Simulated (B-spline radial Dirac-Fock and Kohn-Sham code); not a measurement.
## Ra⁶⁺: photoemission with 2920 eV photons

System: radium as Ra⁶⁺, [Xe] 4f14 5d10 6s2 6p2.

Model: independent-particle photoionisation in a Dirac-Hartree-Slater potential with a Latter tail, all multipoles, thresholds from Dirac-Fock ΔSCF. Program: a radial B-spline solver. The asymmetry parameter β is from the dipole term alone. Kinetic energies are from the vacuum level. Open shells are spread statistically over j, without multiplet splitting.

```
  subshell  electrons  binding (eV)  kinetic (eV)  σ (kb)     β
   N1 (4s)          2        1291.8        1628.2    11.7  1.79
N2 (4p1/2)          2        1140.6        1779.4    14.2  1.57
N3 (4p3/2)          4         961.3        1958.7    36.5  1.54
N4 (4d3/2)          4         717.8        2202.2    43.9  1.29
N5 (4d5/2)          6         684.5        2235.5       ?     ?
N6 (4f5/2)          6         363.4        2556.6    27.2  1.07
N7 (4f7/2)          8         355.5        2564.5    34.1  1.05
   O1 (5s)          2         332.5        2587.5    3.22  1.81
O2 (5p1/2)          2         274.0        2646.0    3.56  1.69
O3 (5p3/2)          4         234.8        2685.2    8.37  1.65
O4 (5d3/2)          4         146.6        2773.4    7.46  1.39
O5 (5d5/2)          6         140.9        2779.1    10.3  1.41
   P1 (6s)          2         99.64        2820.4   0.739  1.82
P2 (6p1/2)       0.67         83.68        2836.3   0.249  1.71
P3 (6p3/2)       1.33         75.95        2844.1   0.589  1.67
```

Q: What are σ and β for N5 (4d5/2)?

A: σ = 61.5 kb, the largest of all subshells and 23 % of the total, and β = 1.34.

Values without a named source are computed, but for edge energies of neutral atoms, which are taken from tables.
